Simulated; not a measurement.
Correlation energies from several functionals, in hartree. Species: Be3+ 1s1; Rg [Rn] 5f14 6d10 7s1; Mg [Ne] 3s2; Eu [Xe] 4f7 6s2; Mc [Rn] 5f14 6d10 7s2 7p3. Calculated with a radial shooting solver on a logarithmic mesh with Libxc functionals: non-relativistic Kohn-Sham, exchange-only B88, spin-polarised, spherical densities, point nucleus. Every spin shell is full or empty, so the densities are truly spherical. Functionals are evaluated on that one density, not self-consistently.

functional        Be3+       Rg        Mg       Eu       Mc
PW92         -0.037711  -12.083  -0.88675  -6.1708  -12.515
VWN5         -0.037643  -12.129  -0.89086  -6.1969  -12.562
Wigner               0  -6.0188  -0.60421  -3.2890  -6.1762
PBE         -0.0061884  -7.3456  -0.40781  -3.5196  -7.6150
PBEsol      -0.0086529  -8.1591  -0.48224  -3.9674  -8.4574
LYP                  0  -6.1959  -0.46019  -3.2438  -6.3885
P86          0.0048044  -8.2080  -0.46224  -3.9829  -8.5129
PW91        -0.0080380  -7.8450  -0.44741  -3.7928  -8.1333
AM05         -0.032922  -11.465  -0.79719  -5.7772  -11.882
OP (B88)             0  -6.1154  -0.44311  -3.1532  -6.3036
revTPSS              0  -7.3894  -0.42583  -3.5606  -7.6597
SCAN                 0  -7.3992  -0.41015  -3.5667  -7.6669
r2SCAN               0  -7.3978  -0.41327  -3.5832  -7.6688

Time and hardware: 5 timed runs behind this needed 0.05 to 0.33 s of wall time each (median 0.22 s), on one thread (processor not recorded).
